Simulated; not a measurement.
Consider the cleavage of the Si–Si bond: `F[SiH2][SiH]1C[SiH2]1` + PH₃ → `F[SiH2]P` + `C1[SiH2][SiH2]1`.

Program: an electronic-structure code. Geometries: PBE0-D4/def2-TZVP. ΔE: electronic, gas phase. CCSD(T)/CBS is the MP2 limit (def2-TZVPP, def2-QZVPP) plus CCSD(T) − MP2 in def2-TZVPP, frozen cores. This one scheme is used for every species. Functionals use def2-TZVPP. B3LYP here is the variant with VWN-RPA as its local correlation; programs differ in this. Each species was taken in one conformer, which may not be the lowest.

| level | ΔE (kcal/mol) |
| --- | --- |
| PBE-D4 | -1.1 |
| r2SCAN-D4 | -2.3 |
| B3LYP-D4 | -1.9 |
| PBE | -1.6 |
| MP2/def2-TZVPP | -2.8 |
| HF/def2-QZVPP | -4.1 |
| MP2/def2-QZVPP | -3.1 |
| HF/CBS(def2) | -4.1 |

What does CCSD(T)/CBS give? (An estimate is asked.)

The calculation gave: -2.5 kcal/mol. The listed levels differ from it by 1.4, 0.2, 0.6, 0.9, -0.3, -1.6, -0.6, -1.6 kcal/mol.

Largest T1 diagnostic among the species: 0.013.

The D4 term adds +0.8 kcal/mol with B3LYP and +0.6 kcal/mol with PBE0; it sums over pairs of atoms, weighted by their polarisabilities, and B3LYP, whose exchange is more repulsive, gets the larger term. In def2-TZVPP, CCSD(T) changes the Hartree–Fock value by +2.0 kcal/mol (the triples alone add +0.3 kcal/mol) and MP2 changes it by +1.2 kcal/mol.

CCSD(T)/CBS has its own doubt, a few kJ/mol and more with outer-core shells, so smaller differences from it don't rank the levels.

Wall-clock times of runs on species here (4 to 12 atoms): PBE-D4/def2-TZVPP single point (4 runs), 0.7 to 2.8 s each on 2 to 4 threads; PBE0-D4/def2-TZVP vibrational analysis (3 runs), 8.5 to 73 s each on 2 threads. They ran on AMD EPYC 7B13 or Arm Neoverse V1 (where recorded). Some hosts were shared with other jobs. The program was a development build.
